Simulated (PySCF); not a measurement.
Al(F)(Me)2(NH3) (C2H9AlFN), SMILES N.[CH3][Al]([CH3])[F] (of its parts, which are bonded in the computed structure), neutral, multiplicity 1.

Geometry: PBE-D3(BJ)/def2-SVP. The geometry has at least one imaginary mode, so it is a saddle point at that level. The structure was generated by enumeration; whether it is a known compound was not checked.

Method: PBE-D3(BJ)/def2-SVP (PySCF 2.14.0).

Frequencies are harmonic and unscaled.

**Question.** Estimate the vibrational spectrum. (The exact figures need the calculation; the answer reports its results.)

**Answer.** 
```csv
mode,ν (cm⁻¹),IR (km/mol),moving atoms (share of kinetic energy)
1,38i,0.1,H 98 %
2,99,0.1,H 97 %
3,105,0.1,H 97 %
4,127,6.0,"H 32 %, C 28 %, N 21 %, F 17 %"
5,131,6.2,"H 36 %, N 27 %, C 26 %"
6,163,0.5,"H 36 %, C 29 %, Al 18 %, F 13 %"
7,202,22.2,"H 27 %, F 26 %, Al 21 %, N 16 %, C 10 %"
8,210,7.1,"F 40 %, C 21 %, H 21 %, Al 17 %"
9,396,8.5,"N 49 %, Al 29 %, H 19 %"
10,503,2.1,"H 86 %, C 8 %"
11,527,1.5,"C 60 %, H 27 %"
12,581,30.3,"H 71 %, N 13 %"
13,582,3.8,"H 66 %, C 29 %"
14,620,1.5,"H 63 %, C 23 %"
15,668,18.0,"H 57 %, F 22 %, C 18 %"
16,676,123.4,"H 65 %, C 22 %, Al 12 %"
17,714,201.4,"H 39 %, Al 38 %, C 17 %"
18,816,172.2,"Al 48 %, F 32 %, H 14 %"
19,1167,66.1,"H 80 %, C 16 %"
20,1169,43.1,"H 78 %, C 22 %"
21,1177,107.4,"H 83 %, N 13 %"
22,1377,1.0,H 95 %
23,1385,0.5,H 96 %
24,1387,0.0,H 95 %
25,1392,1.5,H 96 %
26,1570,18.5,H 95 %
27,1575,24.2,H 95 %
28,2948,16.3,H 97 %
29,2950,3.9,H 97 %
30,3037,7.6,"H 91 %, C 9 %"
31,3038,34.0,"H 91 %, C 9 %"
32,3043,4.6,"H 91 %, C 9 %"
33,3043,24.6,"H 91 %, C 9 %"
34,3378,10.3,H 98 %
35,3498,33.4,"H 92 %, N 8 %"
36,3506,33.9,"H 92 %, N 8 %"
```
